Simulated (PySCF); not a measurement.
C4H4ClF. Atoms are numbered in the order given.

```xyz
10

C     -3.0099    -0.0495    -0.2323
C     -1.7157    -0.2176    -0.9792
C     -0.5224    -0.2802    -0.4361
C      0.6620    -0.3189     0.1131
F      1.2648    -1.4407     0.5152
Cl     1.6464     1.0868     0.4002
H     -3.5327     0.8601    -0.5737
H     -2.8480     0.0209     0.8520
H     -3.6831    -0.8993    -0.4364
H     -1.7921    -0.2942    -2.0746
```

Coordinates come from a B3LYP-D3(BJ)/def2-SVP optimisation.

These are PBE/def2-TZVP run with PySCF values and carry that method's errors.

ESP charges are fitted to the potential on shells at 1.4 to 2.0 van der Waals radii. Atomic charges (e):

```
atom  Mulliken  Löwdin  ESP fit  meta-Löwdin    IAO
----  --------  ------  -------  -----------  -----
C1       -0.31   -0.28    -0.38        -0.34    [?]
C2       -0.10   -0.16     0.11        -0.08    [?]
C3       -0.02   -0.10    -0.22        -0.09    [?]
C4        0.09   -0.64     0.16         0.21    [?]
F5       -0.13    0.22    -0.09        -0.22  -0.23
Cl6      -0.06    0.40    -0.06        -0.02   0.00
H7        0.13    0.14     0.12         0.13   0.16
H8        0.13    0.13     0.15         0.13   0.16
H9        0.13    0.14     0.13         0.13   0.16
H10       0.13    0.16     0.09         0.14   0.17
```

### Question
Some entries are withheld; supply them. (Estimate from the structure and the level; the computed values follow.)

### Answer

- C1, IAO: -0.43
- C2, IAO: -0.11
- C3, IAO: -0.09
- C4, IAO: 0.20

Computed Mayer and Wiberg (Löwdin basis) orders of the bonds:
```json
[
 {"bond": "C1–C2", "Mayer": "0.99", "Wiberg": "1.30"},
 {"bond": "C2–C3", "Mayer": "1.91", "Wiberg": "2.01"},
 {"bond": "C3–C4", "Mayer": "1.76", "Wiberg": "2.01"},
 {"bond": "C4–F5", "Mayer": "1.15", "Wiberg": "1.78"},
 {"bond": "C4–Cl6", "Mayer": "1.24", "Wiberg": "1.71"},
 {"bond": "C1–H7", "Mayer": "0.94", "Wiberg": "0.88"},
 {"bond": "C1–H8", "Mayer": "0.97", "Wiberg": "0.90"},
 {"bond": "C1–H9", "Mayer": "0.94", "Wiberg": "0.89"},
 {"bond": "C2–H10", "Mayer": "0.93", "Wiberg": "0.80"}
]
```
